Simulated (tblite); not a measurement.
C8H14Si.
Structure used (GFN2-xTB), in Å, numbered top down from 1:
```xyz
23
C8H14Si angstrom
C      1.5268    2.1186   -1.3367
C      0.7333    1.3039   -0.9602
C     -0.2360    0.3008   -0.5659
C     -1.4230    0.3978   -1.5331
Si     0.6408   -1.4157   -0.7602
C      2.1127   -1.5048    0.4252
C     -0.6473    0.4784    0.8754
C      0.1104    1.1236    1.7513
C     -1.9393   -0.1599    1.2876
H      2.2161    2.8454   -1.6487
H     -2.1239   -0.4191   -1.3845
H     -1.9482    1.3430   -1.3986
H     -1.0652    0.3538   -2.5597
H     -0.3311   -2.4787   -0.4626
H      1.0706   -1.5383   -2.1578
H      1.7913   -1.4324    1.4601
H      2.8116   -0.6943    0.2406
H      2.6477   -2.4415    0.3074
H     -0.1777    1.2192    2.7851
H      1.0385    1.5893    1.4684
H     -1.9827   -1.1960    0.9548
H     -2.0442   -0.1364    2.3698
H     -2.7861    0.3701    0.8524
```

Computed with GFN2-xTB (tblite): harmonic, unscaled wavenumbers at the GFN2-xTB geometry, gas phase. The method is semi-empirical: single wavenumbers can be off by several per cent or more. Modes of hydrogen on silicon can be 10 to 20 % off. One conformer, not necessarily the lowest.

Harmonic wavenumbers (cm⁻¹): 36.8, 68.0, 106.6, 117.9, 142.8, 149.4, 187.1, 199.7, 241.4, 258.0, 294.6, 373.2, 397.5, 410.9, 459.7, 485.0, 496.4, 582.2, 585.9, 645.9, 664.9, 675.9, 709.0, 768.4, 785.4, 827.2, 841.3, 855.9, 882.7, 936.7, 960.8, 1019.6, 1041.0, 1098.2, 1109.9, 1161.8, 1277.0, 1369.2, 1397.7, 1409.8, 1420.6, 1479.8, 1481.6, 1483.8, 1485.0, 1510.2, 1511.0, 1705.4, 2200.2, 2237.5, 2274.9, 3002.3, 3008.0, 3015.7, 3030.1, 3038.0, 3040.0, 3040.8, 3042.1, 3050.0, 3100.4, 3131.3, 3390.8.

A = 1394, B = 1248, C = 1080 MHz; mass 138.086 u (most abundant isotopes); point group C1, symmetry number 1.

What is the zero-point energy?

½Σν̃ = 40855 cm⁻¹ = 116.81 kcal/mol.

Entropy at 200 K, 1 bar (ideal gas, RRHO, classical rotation)?

Translation 38.72, rotation 28.34, vibration 26.17: S = 93.2 cal/(mol K).

And Cp and H(200 K) − H(0)?

Cp = 36.92 cal/(mol K), of which vibrations give 28.97 (their classical limit is 63 R = 125.2); H(200 K) − H(0) = 4.49 kcal/mol without the zero-point energy, 2.90 from vibrations.

Which modes carry the vibrational entropy at 200 K?

36.8 cm⁻¹: 4.63; 68.0 cm⁻¹: 3.43; 106.6 cm⁻¹: 2.56; 117.9 cm⁻¹: 2.37; 142.8 cm⁻¹: 2.02; 149.4 cm⁻¹: 1.94 cal/(mol K); the other 57 give 9.22 together.

How do the functions run with temperature in this model?

```tsv
T (K)	S (cal/(mol K))	Cp (cal/(mol K))	H − H(0) (kcal/mol)	G − H(0) (kcal/mol)	ln q(vib)
150	83.6	30.1	2.81	-9.73	4.06
250	102.2	43.5	6.50	-19.05	7.70
298.15	110.4	49.6	8.74	-24.17	9.44
400	126.6	61.1	14.40	-36.25	13.08
600	154.8	78.3	28.44	-64.46	19.93
900	190.1	95.4	54.69	-116.39	29.31
```

q(vib) and H(0) count from the zero-point level.

Blend soft modes into free rotors: weight 1/[1 + (100 cm⁻¹/ν̃)⁴] for the oscillator and the rest for a rotor with moment μB/(μ + B), μ = h/(8π²ν), B = 10⁻⁴⁴ kg m². What vibrational entropy results?

24.55 cal/(mol K) in place of 26.17, which changes −T·S at 200 K by +0.32 kcal/mol.

What must be added to the electronic energy to get the Gibbs energy at 200 K and 1 bar?

ZPE + [H(200 K) − H(0)] − T·S = 116.81 + 4.49 − 18.65 = 102.65 kcal/mol.

Hindered rotation and anharmonicity are outside this model. Other conformers, if any are populated, would add a mixing term that is left out. The structure is chiral; the term R ln 2 for an equal mix with its mirror image is left out.

Run time: the GFN2-xTB harmonic vibrations run behind this (23 atoms in its input) needed 2.1 s on one thread of Arm Neoverse N1. The host was shared with other jobs, which can slow a run.
